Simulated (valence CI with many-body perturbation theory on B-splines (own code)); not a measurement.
**Energy levels of Db³⁹⁺**

Level of theory: relativistic CI+MBPT: six valence electrons over a frozen Dirac-Fock core [Kr] 4d10 4f14, a basis of 9 s, 9 p, 8 d, 6 f, 3 g, 1 h functions for each j, with the one-electron correlation potential Σ1 (screened to all orders), the two-electron term Σ2, the three-electron term Σ3, Breit, model QED; selected single and double excitations, second order for the rest, scaled by the run's own slope (own B-spline code, finite nucleus).

The last digits are not significant, and no measured levels were compared; by estimate large intervals hold to a few tenths of a per cent, small ones and those within an open d or f shell to about a per cent. Among the levels kept, up to 340 cm⁻¹ of a level comes from second order outside the variational space, and about a tenth of that is noise between levels of different J, which matters for small intervals. The list stops below the first excitations out of the core. The start configuration was taken from a lighter ion of the sequence.

Levels 1 to 15 of 15, with energies above the lowest level, (5s^2 5p1/2^2 5p3/2^2) J=2. "Leading %" is the weight of the configuration and term that name the level; weights of strongly mixed levels are sums over their largest components and can fall short, and the name can then belong to a minority configuration. In the jj column 3d3/2^4 stands for four electrons in 3d with j = 3/2. Lifetimes count E1, E2, E3, M1 and M2 decay at the calculated energies, and are blank where another channel may lead or the interval is too uncertain; long ones can be off by a factor of two.

| No. | Configuration | Term | J | E (eV) | Leading % | Lifetime | Second component | Leading jj |
| --- | --- | --- | --- | --- | --- | --- | --- | --- |
| 1 | 5s²5p⁴ | ³P | 2 | 0.00 | 68 |  | 32 % 5s²5p⁴ ¹D | 5s^2 5p1/2^2 5p3/2^2 (100 %) |
| 2 | 5s²5p⁴ | ¹S | 0 | 6.98 | 65 | 195 ms | 35 % 5s²5p⁴ ³P | 5s^2 5p1/2^2 5p3/2^2 (99 %) |
| 3 | 5s²5p³5d | ³D° | 2 | 144.65 | 32 | 39.9 ps | 20 % 5s²5p³5d ³F° | 5s^2 5p1/2^2 5p3/2 5d3/2 (99 %) |
| 4 | 5s²5p³5d | ³P° | 0 | 146.72 | 63 | 2.92 s | 25 % 5s²5p³5d ⁵D° | 5s^2 5p1/2^2 5p3/2 5d3/2 (99 %) |
| 5 | 5s²5p³5d | ³D° | 1 | 147.49 | 33 | 16.0 ps | 28 % 5s²5p³5d ³P° | 5s^2 5p1/2^2 5p3/2 5d3/2 (99 %) |
| 6 | 5s²5p³5d | ³F° | 3 | 147.78 | 28 | 272 ps | 21 % 5s²5p³5d ³G° | 5s^2 5p1/2^2 5p3/2 5d3/2 (98 %) |
| 7 | 5s²5p⁴ | ³P | 1 | 167.84 | 99 | 18.5 ns |  | 5s^2 5p1/2 5p3/2^3 (99 %) |
| 8 | 5s²5p⁴ | ¹D | 2 | 171.11 | 67 | 27.8 ns | 32 % 5s²5p⁴ ³P | 5s^2 5p1/2 5p3/2^3 (99 %) |
| 9 | 5s²5p³5d | ³F° | 4 | 175.07 | 51 | 7.36 μs | 25 % 5s²5p³5d ⁵D° | 5s^2 5p1/2^2 5p3/2 5d5/2 (100 %) |
| 10 | 5s²5p³5d | ³D° | 2 | 178.36 | 33 | 3.02 ps | 22 % 5s²5p³5d ³P° | 5s^2 5p1/2^2 5p3/2 5d5/2 (98 %) |
| 11 | 5s²5p³5d | ³D° | 3 | 186.27 | 44 | 984 fs | 17 % 5s²5p³5d ¹F° | 5s^2 5p1/2^2 5p3/2 5d5/2 (97 %) |
| 12 | 5s²5p³5d | ³D° | 1 | 189.13 | 34 | 1.62 ps | 29 % 5s²5p³5d ³P° | 5s^2 5p1/2^2 5p3/2 5d5/2 (98 %) |
| 13 | 5s5p⁵ | ³P° | 2 | 266.46 | 94 | 925 fs |  | 5s 5p1/2^2 5p3/2^3 (94 %) |
| 14 | 5s5p⁵ | ¹P° | 1 | 276.07 | 56 | 461 fs | 35 % 5s5p⁵ ³P° | 5s 5p1/2^2 5p3/2^3 (91 %) |
| 15 | 5s²5p²5d² | ³F | 2 | 291.71 | 40 | 13.2 ps | 22 % 5s²5p²5d² ⁵G | 5s^2 5p1/2^2 5d3/2^2 (99 %) |

The ionisation energy to 5s²5p³ ²P°3/2 of the next ion comes out as 1478.3 eV. All 15 levels together are meant to be complete up to 295.72 eV.

Timing: the calculation behind this needed 7.1 min of wall time on one thread of Intel Xeon at 2.3 GHz. The host was shared with other jobs.
